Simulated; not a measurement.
All-electron atom: Ac XXXIII in [Ar] 3d10 4s2 4p4 4d10 4f11 5p2 (not the ground configuration).

Method: scalar-relativistic Kohn-Sham, XLYP, spin-polarised, spherical densities, point nucleus; open shells are filled with parallel spins first (spin-orbit coupling, left out, can overturn this in heavy ions); computed with a radial shooting solver on a logarithmic mesh with Libxc functionals.

Energy parts (hartree):
total: -25136.1855
kinetic: 29284.2248
electron-nucleus: -61117.6125
Hartree: 7101.1508
exchange-correlation: -403.9485

Orbitals (lengths in bohr, moments of r in powers of bohr; r(max) is where P^2 peaks):
| orbital | occ. | eigenvalue (hartree) | <r^2> | r(max) |
|---|---|---|---|---|
| 1s up | 1 | -3978.104 | 0.0002866 | 0.008602 |
| 1s down | 1 | -3977.997 | 0.0002866 | 0.008601 |
| 2s up | 1 | -766.8061 | 0.004299 | 0.05074 |
| 2s down | 1 | -766.7434 | 0.004299 | 0.05074 |
| 2p up | 3 | -650.0859 | 0.003785 | 0.04300 |
| 2p down | 3 | -649.9936 | 0.003785 | 0.04301 |
| 3s up | 1 | -220.1703 | 0.02744 | 0.1432 |
| 3s down | 1 | -219.9567 | 0.02742 | 0.1432 |
| 3p up | 3 | -187.4485 | 0.02906 | 0.1452 |
| 3p down | 3 | -187.2209 | 0.02903 | 0.1452 |
| 3d up | 5 | -157.8335 | 0.02409 | 0.1184 |
| 3d down | 5 | -157.6413 | 0.02405 | 0.1184 |
| 4s up | 1 | -81.70376 | 0.1224 | 0.3162 |
| 4s down | 1 | -81.28591 | 0.1225 | 0.3163 |
| 4p up | 3 | -70.63859 | 0.1390 | 0.3348 |
| 4p down | 1 | -70.23408 | 0.1392 | 0.3349 |
| 4d up | 5 | -59.21676 | 0.1467 | 0.3351 |
| 4d down | 5 | -58.82237 | 0.1469 | 0.3352 |
| 4f up | 7 | -47.27266 | 0.1354 | 0.2868 |
| 4f down | 4 | -46.87551 | 0.1357 | 0.2866 |
| 5s up | 0 | -40.55982 | 0.4261 | 0.6159 |
| 5s down | 0 | -40.24659 | 0.4289 | 0.6166 |
| 5p up | 2 | -36.28267 | 0.4892 | 0.6612 |
| 5p down | 0 | -35.99417 | 0.4942 | 0.6628 |
| 5d up | 0 | -31.57023 | 0.5532 | 0.7009 |
| 5d down | 0 | -31.31744 | 0.5613 | 0.7039 |

The highest occupied level is 5p up at -987.30 eV. The configuration is held as typed, so some empty levels lie below it. Spin moment in Bohr magnetons: 7. The density falls to 0.001 e/bohr^3 at r = 1.38 bohr.

Time and hardware: the run behind this took 0.35 s on one thread (processor not recorded).
